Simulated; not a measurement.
BNCl₂H₂⁺, that is BCl2(NH2) with one electron fewer. Total charge 1; doublet. Geometry PBE-D4/def2-TZVP; atoms count from 1.

Cartesian coordinates in Å:
```
B -0.1767 -0.4288 0.4543
Cl -0.4552 -2.0568 -0.0582
Cl -0.3298 0.1529 2.0756
N 0.2193 0.5322 -0.5640
H -0.0767 1.5159 -0.5472
H 0.8191 0.2847 -1.3605
```

Q: Estimate the Mulliken populations from the PBE0/def2-TZVP orbitals of the program.

A: 
| atom | charge (e) | spin (α − β) |
| --- | --- | --- |
| B1 | 0.18 | -0.09 |
| Cl2 | 0.13 | 0.15 |
| Cl3 | 0.13 | 0.15 |
| N4 | -0.13 | 0.84 |
| H5 | 0.34 | -0.03 |
| H6 | 0.34 | -0.03 |
Mulliken values depend strongly on the basis.

Q: Where does the spin sit?

A: Summed by element: B -0.09, Cl 0.30, N 0.84, H -0.05, of 1 unpaired in all. Largest on single atoms: N4 0.84, Cl3 0.15, Cl2 0.15.

Q: And the Mayer bond orders between heavy atoms (over 0.3)?

A: B1–Cl2 1.43 (1.73 Å); B1–Cl3 1.43 (1.73 Å); B1–N4 1.04 (1.46 Å).
